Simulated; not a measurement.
Reactions of `C=C[CH2][Al]([F])[Cl]`.

Isolated molecules relaxed with PBE0-D4/def2-TZVP; ΔE leaves out vibrations. CCSD(T)/CBS is the MP2 limit (def2-TZVPP, def2-QZVPP) plus CCSD(T) − MP2 in def2-TZVPP, frozen cores. This one scheme is used for every species. Functionals use def2-TZVPP. B3LYP here is the variant with VWN-RPA as its local correlation; programs differ in this. def2 core potentials past Kr. For Br, In outer-core shells are correlated without core-valence functions, which leaves a few kJ/mol of doubt a bond. Scalar relativity is left out up to krypton. Each species was taken in one conformer, which may not be the lowest.

| reaction | CCSD(T)/CBS(def2) (kcal/mol) |
| --- | --- |
| `C=C[CH2][Al]([F])[Cl]` + H₂ → `C=C[CH2][AlH][Cl]` + H–F | 38.8 |
| `C=C[CH2][Al]([F])[Cl]` + HBr → `[F][Al]([Cl])[Br]` + `C=CC` | ? |
| `C=C[CH2][Al]([F])[Cl]` + `FC(F)(F)C1=CC(C(F)(F)F)=[O+][Al-]([Cl])([Cl])[O]1` → `FC(F)(F)C1=CC(C(F)(F)F)=[O+][Al-]([F])([Cl])[O]1` + `C=C[CH2][Al]([Cl])[Cl]` | ? |
| `C=C[CH2][Al]([F])[Cl]` + H–F → `C=C[CH2][Al]([F])[F]` + HCl | -4.5 |
| `C=C[CH2][Al]([F])[Cl]` + CH₃NH₂ → `C[NH][Al]([F])[Cl]` + `C=CC` | -21.7 |
| `C=C[CH2][Al]([F])[Cl]` + `C#[C][In]([Cl])[Cl]` → `C=C[CH2][Al]([Cl])[Cl]` + `C#[C][In]([F])[Cl]` | ? |
| `C=C[CH2][Al]([F])[Cl]` + `C[SiH](N)Cl` → `C[SiH](Cl)[Al]([F])[Cl]` + `C=CCN` | 36.0 |
| `C=C[CH2][Al]([F])[Cl]` + HCl → `[F][Al]([Cl])[Cl]` + `C=CC` | -36.2 |
| `C=C[CH2][Al]([F])[Cl]` + H₂S → `[F][Al]([SH])[Cl]` + `C=CC` | -26.0 |
| `C=C[CH2][Al]([F])[Cl]` + `O[Si](O)(O)O` → `O[Si](O)(O)[O][Al]([F])[Cl]` + `C=CC` | -36.5 |

Problem. Fill in the missing values. (Estimate.)

Solution. The program gave: `C=C[CH2][Al]([F])[Cl]` + HBr → `[F][Al]([Cl])[Br]` + `C=CC`: -36.4 kcal/mol; `C=C[CH2][Al]([F])[Cl]` + `FC(F)(F)C1=CC(C(F)(F)F)=[O+][Al-]([Cl])([Cl])[O]1` → `FC(F)(F)C1=CC(C(F)(F)F)=[O+][Al-]([F])([Cl])[O]1` + `C=C[CH2][Al]([Cl])[Cl]`: +0.4 kcal/mol; `C=C[CH2][Al]([F])[Cl]` + `C#[C][In]([Cl])[Cl]` → `C=C[CH2][Al]([Cl])[Cl]` + `C#[C][In]([F])[Cl]`: +18.7 kcal/mol.

Largest T1 diagnostic: 0.015, for `C#[C][In]([F])[Cl]`.

Wall times of runs on species here (2 to 17 atoms): PBE0-D4/def2-TZVPP single point (24 runs), 0.05 to 15 s each on 2 to 11 threads, plus one NVIDIA H100 GPU for 2 of the runs; PBE0-D4/def2-TZVP vibrational analysis (22 runs), 0.15 s to 5 min each on 2 to 4 threads, plus one NVIDIA H100 GPU for 2 of the runs. They ran on various AMD EPYC, Arm Neoverse and Intel Xeon processors (where recorded). Some hosts and some GPUs were shared, and the program was a development build.
